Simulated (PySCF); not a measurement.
Stepwise substitution at one centre (In OCH3-N(CH3)2). All species are isolated molecules in the gas phase. One relaxed conformer stands for each flexible species; it need not be the lowest. Strings in code marks are SMILES.

Quantity: redistribution energy (mixed species minus the weighted end members), in kcal/mol.

Case: 2 of 3 OCH3 replaced by N(CH3)2: `[N](C)(C)[In]([O]C)[N](C)C`. The other species in the difference include `C[O][In]([O]C)[O]C` (neutral, multiplicity 1). Geometry of `C[N]([In]([O]C)[N](C)C)C` (neutral, multiplicity 1, Å):

```xyz
24

C      2.8129     1.6780    -0.3637
O      1.4302     1.7959    -0.3321
In     0.1131     0.3087    -0.0597
N     -1.7287     1.0956     0.1679
C     -1.9065     2.5221     0.1030
C     -2.9527     0.3520     0.2506
N      0.7142    -1.6168     0.1187
C      2.0196    -2.0529    -0.2972
C     -0.2025    -2.6971     0.3602
H      3.2436     1.1892     0.5352
H      3.2654     2.6862    -0.4187
H      3.1904     1.1179    -1.2453
H     -2.5152     2.8309    -0.7732
H     -0.9361     3.0360     0.0295
H     -2.4250     2.9114     1.0041
H     -3.6195     0.5333    -0.6195
H     -3.5375     0.6185     1.1561
H     -2.7682    -0.7323     0.2940
H      2.4824    -2.7153     0.4633
H      2.7024    -1.2024    -0.4411
H      2.0026    -2.6269    -1.2487
H      0.1900    -3.3892     1.1337
H     -1.1737    -2.3301     0.7267
H     -0.4012    -3.3128    -0.5436
```

**Question.** Estimate the redistribution energy (mixed species minus the weighted end members) that PBE0-D4/def2-TZVP // PBE0-D4/def2-SVP (PySCF) returns for this input.

**Answer.** -1.16 kcal/mol.
